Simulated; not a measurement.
`C[O][Mg][S]C` + `N[Si](F)(F)Cl` → `CN[Si](F)(F)Cl` + `C[O][Mg][SH]`  (substitution at a C–S bond)

Gas-phase electronic energies from the program, PBE0-D4/def2-TZVP geometries. CBS: MP2 limit from def2 TZ/QZ plus the TZ coupled-cluster correction, frozen cores. This one scheme is used for every species. Functionals use def2-TZVPP. For Mg outer-core shells are correlated without core-valence functions, which leaves a few kJ/mol of doubt a bond. Each species was taken in one conformer, which may not be the lowest.

**Question.** Is it downhill or uphill in electronic energy at CCSD(T)/CBS, and by how much? (Best estimate.)

**Answer.** The calculation gave: Uphill: ΔE = +5.7 kJ/mol.

**Question.** What do these levels give: B2PLYP, r2SCAN, BHLYP, MP2/def2-SVP, CCSD/def2-SVP, SCS-MP2/def2-TZVPP? (Estimate.)

**Answer.** The calculation gave: B2PLYP 5.3, r2SCAN 6.5, BHLYP 2.5, MP2/def2-SVP -10.9, CCSD/def2-SVP -15.0, SCS-MP2/def2-TZVPP 4.1 kJ/mol.

Largest T1 diagnostic among the species: 0.011.

From BLYP to BHLYP (50 % exact exchange), in def2-TZVPP and without D4, ΔE moves by −4.9 kJ/mol. At CCSD(T), def2-SVP lies −20.2 kJ/mol from the extrapolated value and def2-TZVPP −3.3 kJ/mol.

Wall-clock times of runs on species here (7 to 11 atoms): PBE0-D4/def2-TZVPP single point (4 runs), 1.5 to 8.5 s each; PBE0-D4/def2-TZVP vibrational analysis (3 runs), 52 s to 2.6 min each. They ran on 2 to 4 threads of Arm Neoverse V2 or Intel Xeon 6975P-C (where recorded). Some hosts were shared, so the times are rough. The program was a development build.
